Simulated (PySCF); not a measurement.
Match the calculated data to a structure.

All candidates are C7H15P.

| technique | computed result |
| --- | --- |
| NMR, other nuclei | isotropic shieldings of nuclei other than C and H, by class: 290 (1 P) ppm [GIAO B3LYP/pcSseg-1] |
| 13C NMR | chemical shifts (computed TMS as zero) by class: 145.3 (1 C), 132.7 (1 C), 35.9 (1 C), 34.8 (1 C), 27.8 (2 C), 9.3 (1 C) ppm [GIAO B3LYP/pcSseg-1] |
| Polarisability | 113.7 au [wB97X-D/def2-SVPD] |
| Valence photoelectron | vertical ionisation energy: 8.38 eV [ΔSCF wB97X-D/def2-SVPD] |
| UV, first state | lowest singlet excitation: 5.53 eV (224 nm, f = 0.217) [TDDFT wB97X-D/def2-SVPD] |
| 1H NMR | chemical shifts (computed TMS as zero) by class: 6.20 (1 H), 5.76 (1 H), 5.72 (1 H), 3.55 (1 H), 1.38 (2 H), 1.14 (6 H), 0.95 (3 H) ppm [GIAO B3LYP/pcSseg-1] |
| Rotational structure | rotational constants A, B, C: 2.565, 1.041, 0.957 GHz [PBE0-D3(BJ)/def2-SVP] |
| Triplet | lowest triplet excitation (Tamm–Dancoff): 4.02 eV [TDA wB97X-D/def2-SVPD] |

Electronic properties: PySCF, gas phase, density fitting. Levels stand in brackets. The structure is a single PBE0-D3(BJ)/def2-SVP conformer in the gas phase; no vibrational or solvent corrections. NMR classes are plain means over equivalent atoms (diastereotopic ones count apart unless rotation or inversion swaps them), as if these changed places fast.

Question: Which candidate is it?
A. `C=[P@@]1(C(C)C)C[C@H]1C`
B. `CCCP1CC(C)C1`
C. `C=CPC(C)(C)CC`
D. `CP1CCCCCC1`

Answer: C. It is `C=CPC(C)(C)CC`. Numbering: `[CH2:1]=[CH:2][PH:3][C:4]([CH3:5])([CH3:6])[CH2:7][CH3:8]`. 7 carbons fall into 6 classes; from least to most shielded: alkene CH carbon [C2] (145.3 ppm), terminal =CH2 carbon [C1] (132.7 ppm), sp3 carbon bound to phosphorus [C4] (35.9 ppm), chain CH2 carbon [C7] (34.8 ppm), methyl carbon [C5/C6] (27.8 ppm, 2 C, up to 2.7 ppm apart in this geometry), methyl carbon [C8] (9.3 ppm). Hydrogen classes from least to most shielded: 1 H on an alkene CH carbon, C2 (6.20 ppm), 1 H on a terminal =CH2 carbon, C1 (5.76 ppm), 1 H on a terminal =CH2 carbon, C1 (5.72 ppm), 1 H on a phosphine phosphorus, P3 (3.55 ppm), 2 H on a chain CH2 carbon, C7 (1.38 ppm), 6 H on 2 methyl carbons, C5/C6 (1.14 ppm, a mean of values up to 0.7 ppm apart in this geometry), 3 H on a methyl carbon, C8 (0.95 ppm). The other shieldings belong to: 290 ppm, phosphine phosphorus [P3]. The first electron is taken from the HOMO, whose largest Löwdin shares are 0.48 on the phosphine phosphorus, 0.13 on the alkene CH carbon, 0.13 on the terminal =CH2 carbon and 0.10 on the sp3 carbon bound to phosphorus. The optimised geometry has point group C1 and is an asymmetric top.

The others, at the same levels:
- `CP1CCCCCC1` fails: it has 4 carbon classes against 6; its computed 13C shifts are 40.2 (2 C), 31.2 (2 C), 30.8 (2 C), 17.3 (1 C) ppm, 1H shifts are 1.66 (4 H), 1.47 (4 H), 1.27 (4 H), 0.81 (3 H) ppm and smallest rotational constant is 1.021 GHz (against 0.957 GHz).
- `C=[P@@]1(C(C)C)C[C@H]1C` fails: its computed lowest singlet excitation is 4.36 eV (284 nm, f = 0.007) (against 5.53 eV), vertical ionisation energy is 6.72 eV (against 8.38 eV) and smallest rotational constant is 1.107 GHz (against 0.957 GHz).
- `CCCP1CC(C)C1` fails: its computed lowest singlet excitation is 5.86 eV (211 nm, f = 0.054) (against 5.53 eV), vertical ionisation energy is 8.18 eV (against 8.38 eV) and lowest triplet excitation (Tamm–Dancoff) is 4.81 eV (against 4.02 eV).

Each candidate is one conformer, not necessarily the lowest. The conformers computed, where there is a choice (atom-mapped SMILES and torsion angles):
- `[CH2:1]=[CH:2][PH:3][C:4]([CH3:5])([CH3:6])[CH2:7][CH3:8]`: C1–C2–P3–C4 -111°, C2–P3–C4–C5 51°, P3–C4–C7–C8 -175°
- `[CH2:1]=[P@@:2]1([CH:3]([CH3:4])[CH3:5])[CH2:6][C@H:7]1[CH3:8]`: C1–P2–C3–C4 62°
- `[CH3:1][CH2:2][CH2:3][P:4]1[CH2:5][CH:6]([CH3:7])[CH2:8]1`: C1–C2–C3–P4 177°, C2–C3–P4–C5 162°

The conformers of `CP1CCCCCC1` aren't listed.

Wall times with 23 atoms in the input: B3LYP/pcSseg-1 NMR shielding (2 runs), 40 s each; PBE0-D3(BJ)/def2-SVP geometry optimisation (3 runs), 1.8 to 2.8 min each; TDDFT wB97X-D/def2-SVPD (3 runs), 2.6 to 3.3 min each. They ran on one thread of Arm Neoverse V1 or Intel Xeon 6975P-C. This isn't a like-for-like benchmark. The hosts were shared with other jobs.
